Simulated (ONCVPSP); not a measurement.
# Ra (Z = 88): excitation energies, all-electron against ONCV

radium (Ra), optimised norm-conserving Vanderbilt (ONCV), made with ONCVPSP 4.0.1 (BLYP, scalar-relativistic). Core [Xe] 4f14 5d10, reference 6s2 6p6 7s2. Waves: 6s+7s: rc 2.95 bohr, ncon 3, nbas 8, qcut 5.2 1/bohr, 2 projectors; 6p: rc 2.30 bohr, ncon 5, nbas 9, qcut 2.9 1/bohr, 2 projectors, debl 4 Ha; d scattering state at 0.05 Ha: rc 2.30 bohr, ncon 5, nbas 9, qcut 4.7 1/bohr, local. Local part: the d channel. Core correction: polynomial model core, fcfact 0.6.

Energies are relative to the spin-unpolarised reference configuration 6s2 6p6 7s2; without spin polarisation the order of configurations can differ from experiment.

```
valence configuration  charge  ΔE all-electron (eV)  error AE − PS (meV)
        6s2 6p6 7s1.5    +0.5                 2.111                 -0.4
      6s2 6p6 7s0 7p1      +1                 8.507                 -0.3
```

Problem. What are ΔE and the potential's error for 6s2 6p6 7s1?

Solution. ΔE = 5.366 eV all-electron; the error (AE − PS) is -1.3 meV.

Problem. What are ΔE and the potential's error for 6s2 6p6 7s0?

Solution. ΔE = 15.581 eV all-electron; the error (AE − PS) is -6.1 meV.

Levels in the configuration 6s2 6p6 7s0 7p1:

```tsv
level	all-electron (eV)	pseudo (eV)
6s	-41.728	-41.756
6p	-23.185	-23.184
7p	-5.241	-5.243
```

Time and hardware: the ONCVPSP run behind this took 4.2 s of wall time on one thread (processor not recorded).
